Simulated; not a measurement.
The numbers below are computed, except where a source is named.
Q: Ionisation ladder of lawrencium, from Lr to Lr21+. Each ion is in the ground configuration listed by NIST, and IE = E(next ion) - E(this ion). Level of theory: non-relativistic Kohn-Sham, LDA (Slater exchange, Perdew-Wang correlation), spin-unpolarised, spherical densities, point nucleus; relativity is left out, which matters for an element this heavy (a radial shooting solver on a logarithmic mesh with Libxc functionals).

species      configuration  IE, Delta-SCF (eV)  -e(HOMO) (eV)  HOMO  <r> HOMO (bohr)
Lr       [Rn] 5f14 7s2 7p1               4.400          2.346    7p             5.07
Lr+          [Rn] 5f14 7s2              12.668          9.830    7s             3.73
Lr2+         [Rn] 5f14 7s1              18.442         15.560    7s             3.50
Lr3+             [Rn] 5f14              56.596         47.382    5f            0.919
Lr4+             [Rn] 5f13              75.825         66.003    6p             1.54
Lr5+             [Rn] 5f12              96.164         81.670    6p             1.49
Lr6+             [Rn] 5f11              117.51         98.070    6p             1.45
Lr7+             [Rn] 5f10              139.78         115.15    6p             1.41
Lr8+              [Rn] 5f9              162.92         132.85    6p             1.37
Lr9+              [Rn] 5f8              186.87         151.15    6p             1.34
Lr10+             [Rn] 5f7              211.60         170.02    6p             1.31
Lr11+             [Rn] 5f6                   ?         189.43    6p             1.29
Lr12+             [Rn] 5f5              263.21         209.36    6p             1.26
Lr13+             [Rn] 5f4              68.876         229.78    6p             1.24
Lr14+         [Hg] 5f8 6p1              245.95         237.02    6p             1.26
Lr15+             [Hg] 5f8              307.35         280.34    6s             1.19
Lr16+             [Hg] 5f7                   ?         302.21    6s             1.17
Lr17+             [Hg] 5f6              363.40         324.52    6s             1.15
Lr18+             [Hg] 5f5                   ?         347.27    6s             1.13
Lr19+             [Hg] 5f4                   ?         370.44    6s             1.12
Lr20+             [Hg] 5f3              452.09         394.02    6s             1.10
Lr21+             [Hg] 5f2              482.82         418.01    6s             1.09

Estimate the withheld Delta-SCF values.

A: Lr11+: 237.05 eV (NIST 216); Lr16+: 335.05 eV (NIST 344); Lr18+: 392.36 eV (NIST 403); Lr19+: 421.93 eV (NIST 431).

Beside tabulated values, note that spin-unpolarised runs miss the spin-polarisation part of the exchange energy of open shells.

Time and hardware: 23 timed runs behind this took 0.12 to 2.7 s of wall time each (median 0.13 s), on one thread (processor not recorded).
